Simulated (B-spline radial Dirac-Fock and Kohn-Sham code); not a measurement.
**Conversion-electron coefficients: U, 2110 keV**

Z = 92 (uranium), transition energy 2110 keV. Calculated with a B-spline atomic structure program, using a Dirac-Hartree-Slater potential of the neutral atom with a Latter tail (no hole, which puts coefficients of high multipoles low close above an edge), finite nucleus with surface currents. Subshells that would emit electrons below 1 keV are left out, and so is internal pair formation.

```csv
subshell,electron energy (keV),E1,E2,E4,M1,M5
K,1994.39,0.000883,0.00225,0.00738,0.00430,0.0338
L1,2088.24,0.000130,0.000355,0.00136,0.000719,0.00701
L2,2089.05,9.32e-06,5.74e-05,0.000514,7.80e-05,0.00162
L3,2092.83,4.49e-06,8.69e-06,3.36e-05,4.39e-06,0.000338
M1,2104.45,3.03e-05,8.37e-05,0.000329,0.000171,0.00173
M2,2104.82,2.48e-06,1.54e-05,0.000140,2.10e-05,0.000445
M3,2105.70,1.25e-06,2.45e-06,9.64e-06,1.22e-06,0.000101
M4,2106.27,4.60e-09,1.52e-08,1.50e-07,4.85e-09,1.92e-06
M5,2106.45,1.41e-08,1.93e-08,5.03e-08,1.35e-08,2.36e-07
N1,2108.56,8.25e-06,2.29e-05,9.03e-05,4.68e-05,0.000479
N2,2108.73,6.76e-07,4.22e-06,3.86e-05,5.73e-06,0.000122
N3,2108.96,3.40e-07,6.67e-07,2.64e-06,3.33e-07,2.81e-05
N4,2109.22,1.43e-09,4.73e-09,4.67e-08,1.51e-09,6.02e-07
N5,2109.26,4.35e-09,5.93e-09,1.55e-08,4.15e-09,7.39e-08
N6,2109.61,1.50e-12,2.64e-12,1.19e-11,1.37e-12,1.42e-10
N7,2109.62,8.69e-12,1.09e-11,2.14e-11,8.46e-12,3.05e-11
total,,0.00107,0.00281,0.00994,0.00537,0.0459
```

Problem. For a pure E2 transition, what fraction of decays emits a photon?

Solution. 1/(1 + α) = 0.997 with the total α = 0.00281; the total includes the outer subshells that are not listed, and pair formation is not counted.
